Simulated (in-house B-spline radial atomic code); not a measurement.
Inner levels of bohrium as electrons are removed. A shift is the extra binding of the orbital against the neutral atom ([Rn] 5f14 6d5 7s2). Computed with an all-electron radial atomic-structure program (B-spline basis): non-relativistic Hartree-Fock, average of the configuration, point nuclei.

For ions that NIST doesn't list, the configuration is carried over from the isoelectronic series.

This level leaves out relativity, spin-orbit splitting included, which matters for heavy ions.

```
  ion           configuration  shift of 4d (eV)  shift of 5s (eV)  shift of 2p (eV)  radius of 4d (bohr)  radius of 5s (bohr)  radius of 2p (bohr)  Σ<r²> (bohr²)  change of density at nucleus (bohr⁻³)
Bh23+  [Xe] 4f14 5d10 5f4 6s2            559.28            523.95            572.58              0.28735              0.57521             0.049487         14.844                                 496.09
Bh24+  [Xe] 4f14 5d10 5f3 6s2            598.86            558.92            613.88              0.28715              0.57305             0.049488         14.176                                  542.8
Bh25+  [Xe] 4f14 5d10 5f2 6s2            639.19            594.39            656.08              0.28694              0.57087             0.049488         13.534                                 590.78
Bh26+  [Xe] 4f14 5d10 5f1 6s2            680.26            630.35            699.18              0.28671              0.56867             0.049489         12.916                                 640.02
Bh27+  [Xe] 4f14 5d10 5f1 6s1            710.03             657.5            730.45              0.28662              0.56888             0.049489         11.779                                 308.04
Bh28+      [Xe] 4f14 5d10 5f1            740.17            684.95            762.17              0.28653              0.56832             0.049488         10.671                                -36.991
Bh29+          [Xe] 4f14 5d10            782.93             722.1            807.29              0.28628              0.56606             0.049489         10.133                                  -7.41
Bh30+           [Xe] 4f14 5d9            827.57             759.7             856.8              0.28638              0.56363             0.049487         9.6539                                 33.221
Bh31+           [Xe] 4f14 5d8                 ?                 ?                 ?                    ?                    ?                    ?              ?                                      ?
Bh32+           [Xe] 4f14 5d7            918.44            835.92            958.01              0.28589              0.55882             0.049485         8.7309                                 117.53
Bh33+           [Xe] 4f14 5d6            964.64            874.55           1009.69              0.28563              0.55643             0.049483         8.2859                                 161.19
Bh34+           [Xe] 4f14 5d5           1011.36            913.51           1062.08              0.28536              0.55407             0.049482         7.8514                                 205.87
Bh35+           [Xe] 4f14 5d4           1058.57             952.8           1115.19              0.28508              0.55172              0.04948          7.427                                 251.57
Bh36+           [Xe] 4f14 5d3           1106.29            992.43           1169.02              0.28479              0.54939             0.049478         7.0124                                 298.27
Bh37+           [Xe] 4f14 5d2                 ?                 ?                 ?                    ?                    ?                    ?              ?                                      ?
Bh38+           [Xe] 4f14 5d1           1203.22           1072.68           1278.78              0.28419              0.54478             0.049475         6.2112                                 394.71
Bh39+               [Xe] 4f14           1252.42           1113.29           1334.72              0.28388               0.5425             0.049473         5.8239                                 444.45
Bh40+  [Kr] 4d10 4f14 5s2 5p5                 ?                 ?                 ?                    ?                    ?                    ?              ?                                      ?
Bh41+  [Kr] 4d10 4f14 5s2 5p4           1353.63           1190.58            1449.2               0.2832              0.53816             0.049469         5.1012                                 552.84
Bh42+  [Kr] 4d10 4f14 5s2 5p3           1404.84           1229.61           1507.32              0.28286              0.53603             0.049468         4.7495                                 608.39
Bh43+  [Kr] 4d10 4f14 5s2 5p2           1456.46            1268.9           1566.02              0.28251              0.53392             0.049466         4.4041                                 664.82
Bh44+  [Kr] 4d10 4f14 5s2 5p1           1508.49           1308.45            1625.3              0.28215              0.53183             0.049463         4.0648                                 722.16
Bh45+      [Kr] 4d10 4f14 5s2           1560.91           1348.25           1685.15              0.28179              0.52976             0.049461         3.7314                                 780.39
Bh46+      [Kr] 4d10 4f14 5s1           1613.99           1393.78           1745.18              0.28142              0.52719             0.049459          3.409                                -324.82
```

Task: Fill in the row of Bh31+.

Result: shift of 4d (eV): 872.75; shift of 5s (eV): 797.64; shift of 2p (eV): 907.04; radius of 4d (bohr): 0.28614; radius of 5s (bohr): 0.56121; radius of 2p (bohr): 0.049486; Σ<r²> (bohr²): 9.1867; change of density at nucleus (bohr⁻³): 74.852.

Task: Fill in the row of Bh37+.

Result: shift of 4d (eV): 1154.51; shift of 5s (eV): 1032.39; shift of 2p (eV): 1223.55; radius of 4d (bohr): 0.28449; radius of 5s (bohr): 0.54707; radius of 2p (bohr): 0.049477; Σ<r²> (bohr²): 6.6072; change of density at nucleus (bohr⁻³): 345.99.

Task: Fill in the row of Bh40+.

Result: shift of 4d (eV): 1302.82; shift of 5s (eV): 1151.81; shift of 2p (eV): 1391.67; radius of 4d (bohr): 0.28354; radius of 5s (bohr): 0.54032; radius of 2p (bohr): 0.049471; Σ<r²> (bohr²): 5.4592; change of density at nucleus (bohr⁻³): 498.2.

Run times: 25 timed runs behind this needed 0.06 to 0.32 s of wall time each (median 0.11 s), on one thread (processor not recorded).
